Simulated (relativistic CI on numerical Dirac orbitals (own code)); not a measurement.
Method of calculation: Dirac-Coulomb-Breit CI, orbitals from a KLI potential per configuration, model QED (radiative potential, 1s self-energy scaled to tabulated hydrogen-like ionisation energies), unscaled Slater integrals (own radial code, finite nucleus).

The strongest absorption lines from the ground level of an ion, among the configurations computed and to levels below about 181 eV (vacuum wavelength in nm, gf): 7.7972 (1.4), 7.8858 (0.57), 7.9027 (0.38), 8.0194 (0.48), 8.1320 (0.083), 8.1881 (0.32), 8.5395 (0.34), 8.7103 (0.28).

Q: Which ion is it?
A. Fm²³⁺
B. Rf²⁹⁺
C. Fm²⁵⁺
D. Cm²¹⁺

A: C. Fm²⁵⁺ has 75 electrons and the ground level 5s2 5p6 5d7 4F_9/2; the strongest line goes to 5s2 5p6 5d6 5f 2I°_11/2. The pattern of lines fixes the number of electrons, and along that sequence the line energies rise steadily with the charge (about as its square where n changes within one kind of shell, about linearly where n is kept but much faster in heavy ions where fine structure, which grows about as Z⁴, sets the gap, and irregularly where shells cross), which fixes Z. Configurations outside the model, such as inner-shell arrays, can give stronger lines. At this charge energies of transitions that change n are usually good to better than 1 %, and those within a shell (Δn = 0) to a few per cent. Terms inside the open d or f shell come out 10 to 20 % too wide with unscaled integrals.

LS names give the leading component of a level, which can be under half, so a name can repeat, a term be missing and a line seem to break the LS rules.

Time and hardware: the calculation behind this took 1.7 s on one thread (processor not recorded).
